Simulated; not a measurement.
The hassium ion Hs8+, 100 electrons, occupied as [Rn] 5f14 (the NIST ground configuration).

All-electron calculation, Dirac Kohn-Sham, PBEsol, spin-unpolarised, spherical densities, finite nucleus; Fermi nuclear charge, rms radius 5.97 fm (estimated from 0.836 A^(1/3) + 0.57 fm). Program: a radial shooting solver on a logarithmic mesh with Libxc functionals.

Energy parts (eV):
part                       energy
total                 -1165673.17
kinetic                1600225.73
electron-nucleus      -3158940.69
Hartree                 410439.88
exchange-correlation    -17398.10

Orbitals (lengths in bohr, moments of r in powers of bohr; <r^-3> diverges for s and p1/2; r(max) is where P^2 peaks; r(90%) holds 90 % of the orbital's charge):
| orbital | occ. | eigenvalue (eV) | r(max) | <r^2> | r(90%) | <r^-3> |
|---|---|---|---|---|---|---|
| 1s1/2 | 2 | -173527.3 | 0.005813 | 0.0001602 | 0.0199 | - |
| 2s1/2 | 2 | -34719.22 | 0.03716 | 0.002290 | 0.0695 | - |
| 2p1/2 | 2 | -33773.49 | 0.02482 | 0.001498 | 0.0590 | - |
| 2p3/2 | 4 | -24946.10 | 0.03612 | 0.002647 | 0.0759 | 64330 |
| 3s1/2 | 2 | -9276.746 | 0.1064 | 0.01504 | 0.169 | - |
| 3p1/2 | 2 | -8819.047 | 0.09711 | 0.01320 | 0.161 | - |
| 3p3/2 | 4 | -6702.918 | 0.1191 | 0.01917 | 0.193 | 17170 |
| 3d3/2 | 4 | -5983.550 | 0.09031 | 0.01409 | 0.171 | 3104 |
| 3d5/2 | 6 | -5605.298 | 0.09580 | 0.01562 | 0.179 | 2133 |
| 4s1/2 | 2 | -2663.524 | 0.2356 | 0.06784 | 0.351 | - |
| 4p1/2 | 2 | -2442.550 | 0.2300 | 0.06609 | 0.349 | - |
| 4p3/2 | 4 | -1848.646 | 0.2706 | 0.09058 | 0.407 | 4941 |
| 4d3/2 | 4 | -1502.890 | 0.2567 | 0.08659 | 0.405 | 867.7 |
| 4d5/2 | 6 | -1403.279 | 0.2674 | 0.09370 | 0.420 | 575.6 |
| 4f5/2 | 6 | -948.2696 | 0.2198 | 0.08149 | 0.405 | 154.6 |
| 4f7/2 | 8 | -919.4248 | 0.2244 | 0.08465 | 0.412 | 141.0 |
| 5s1/2 | 2 | -738.8827 | 0.4720 | 0.2667 | 0.687 | - |
| 5p1/2 | 2 | -642.3638 | 0.4776 | 0.2787 | 0.707 | - |
| 5p3/2 | 4 | -477.3281 | 0.5556 | 0.3805 | 0.825 | 1364 |
| 5d3/2 | 4 | -336.4032 | 0.5783 | 0.4385 | 0.898 | 212.8 |
| 5d5/2 | 6 | -312.5591 | 0.6011 | 0.4763 | 0.936 | 138.0 |
| 6s1/2 | 2 | -207.5775 | 0.9522 | 1.140 | 1.42 | - |
| 6p1/2 | 2 | -174.2696 | 1.006 | 1.307 | 1.53 | - |
| 5f5/2 | 6 | -149.5822 | 0.6632 | 0.7099 | 1.18 | 25.60 |
| 5f7/2 | 8 | -144.9830 | 0.6767 | 0.7432 | 1.21 | 22.89 |
| 6p3/2 | 4 | -140.6660 | 1.188 | 1.815 | 1.80 | 271.2 |

The highest occupied level is 6p3/2 at -140.67 eV. For comparison, the ionisation energy in NIST's Atomic Spectra Database is 160 eV (theoretical). In exact Kohn-Sham theory the highest level is minus the ionisation energy, but local and semilocal functionals leave it too shallow, through self-interaction and a potential that decays too fast; potentials with the right tail come closer. Summed over all electrons, <r^2> = 32.59 bohr^2, which gives a Langevin (diamagnetic) susceptibility term of -25.8 x 10^-6 cm^3/mol. The electron density at the nucleus is 2.456e+07 e/bohr^3. The density falls to 0.001 e/bohr^3 at r = 2.60 bohr.

Cost: the run behind this needed 0.14 s of wall time on one thread (processor not recorded).
